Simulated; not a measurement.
Pu III, configuration [Rn] 5f6. Calculated with a radial shooting solver on a logarithmic mesh with Libxc functionals: Dirac Kohn-Sham, PBEsol, spin-unpolarised, spherical densities, finite nucleus; open shells are shared between the two j in proportion to 2j + 1; Fermi nuclear charge, rms radius 5.8948 fm.

Normalised radial functions P(r) = r R(r) (large component), r in bohr:

| r | 5d3/2 | 6p3/2 |
|---|---|---|
| 0.0008267 | 0.0001 | 0.0009 |
| 0.001111 | 0.0001 | 0.0015 |
| 0.001494 | 0.0002 | 0.0026 |
| 0.002009 | 0.0004 | 0.0045 |
| 0.002701 | 0.0007 | 0.0076 |
| 0.003632 | 0.0014 | 0.0126 |
| 0.004883 | 0.0028 | 0.0207 |
| 0.006564 | 0.0057 | 0.0333 |
| 0.008826 | 0.0113 | 0.0518 |
| 0.01187 | 0.0225 | 0.0774 |
| 0.01595 | 0.0441 | 0.1090 |
| 0.02145 | 0.0835 | 0.1409 |
| 0.02861 | 0.1486 | 0.1589 |
| 0.03846 | 0.2501 | 0.1419 |
| 0.05171 | 0.3789 | 0.0663 |
| 0.06952 | 0.4895 | -0.0659 |
| 0.09347 | 0.4836 | -0.1932 |
| 0.1257 | 0.2464 | -0.1975 |
| 0.169 | -0.2211 | -0.0057 |
| 0.2272 | -0.6558 | 0.2511 |
| 0.3054 | -0.6241 | 0.2660 |
| 0.4106 | 0.0370 | -0.0793 |
| 0.5521 | 0.8970 | -0.4306 |
| 0.7422 | 1.2853 | -0.3045 |
| 0.99 | 1.0295 | 0.2534 |
| 1.331 | 0.5191 | 0.7670 |
| 1.789 | 0.1649 | 0.8484 |
| 2.406 | 0.0309 | 0.5757 |
| 3.235 | 0.0030 | 0.2513 |
| 4.349 | 0.0001 | 0.0671 |
| 5.847 | 0.0000 | 0.0096 |

5d3/2: eigenvalue -124.24 eV, 2 radial nodes at r = 0.149, 0.405 bohr, <r> = 0.828 bohr, 90 % of the charge inside 1.21 bohr. 6p3/2: eigenvalue -33.348 eV, 4 radial nodes at r = 0.0606, 0.170, 0.389, 0.880 bohr, <r> = 1.83 bohr, 90 % of the charge inside 2.65 bohr.

Cost: the calculation behind this took 0.18 s of wall time on one thread of Arm Neoverse V2. The host was shared with other jobs, which can slow a run.
